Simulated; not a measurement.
Results of a calculation; reference values are marked as such.
Species: Mt. Configuration: [Rn] 5f14 6d7 7s2 (a chosen configuration; the ground configuration is not known).

Code: a radial shooting solver on a logarithmic mesh with Libxc functionals. Model: Dirac Kohn-Sham, PBE, spin-unpolarised, spherical densities, point nucleus; open shells are shared between the two j in proportion to 2j + 1.

Energy parts (hartree):
part                        energy
total                  -44067.7474
kinetic                 62243.5269
electron-nucleus      -121485.4778
Hartree                 15841.4483
exchange-correlation     -667.2447

Orbitals (lengths in bohr, moments of r in powers of bohr; <r^-3> diverges for s and p1/2; r(max) is where P^2 peaks):
orbital	occ.	eigenvalue (hartree)	r(max)	<r^-3>	<r^4>
1s1/2	2	-6575.782	0.005604	-	7.271e-08
2s1/2	2	-1318.403	0.03629	-	8.913e-06
2p1/2	2	-1275.832	0.02420	-	4.789e-06
2p3/2	4	-932.6866	0.03572	66660	0.00001329
3s1/2	2	-350.0517	0.1042	-	0.0003210
3p1/2	2	-331.1821	0.09537	-	0.0002637
3p3/2	4	-248.6906	0.1178	17880	0.0005506
3d3/2	4	-221.8410	0.08924	3232	0.0003333
3d5/2	6	-207.3408	0.09477	2203	0.0004028
4s1/2	2	-98.18684	0.2310	-	0.006083
4p1/2	2	-89.38387	0.2260	-	0.005960
4p3/2	4	-66.14744	0.2673	5169	0.01126
4d3/2	4	-53.20367	0.2534	909.3	0.01079
4d5/2	6	-49.36428	0.2641	598.2	0.01260
4f5/2	6	-32.34695	0.2169	161.1	0.01060
4f7/2	8	-31.23092	0.2214	146.7	0.01140
5s1/2	2	-24.57903	0.4625	-	0.09080
5p1/2	2	-20.78683	0.4690	-	0.1014
5p3/2	4	-14.29887	0.5477	1434	0.1921
5d3/2	4	-8.98924	0.5691	225.0	0.2640
5d5/2	6	-8.06229	0.5918	144.7	0.3128
5f5/2	6	-1.90696	0.6494	27.07	0.8337
5f7/2	8	-1.72661	0.6627	24.11	0.9318
6s1/2	2	-4.12100	0.9314	-	1.748
6p1/2	2	-2.84028	0.9876	-	2.485
6p3/2	4	-1.60486	1.190	251.8	5.859
6d3/2	2.8	-0.26748	1.485	20.97	33.24
6d5/2	4.2	-0.18656	1.586	11.97	52.32
7s1/2	2	-0.30258	2.267	-	106.5

The highest occupied level is 6d5/2 at -5.077 eV. The density falls to 0.001 e/bohr^3 at r = 4.55 bohr.

The calculation behind this took 0.22 s on one thread of Arm Neoverse V2. The host was shared with other jobs.
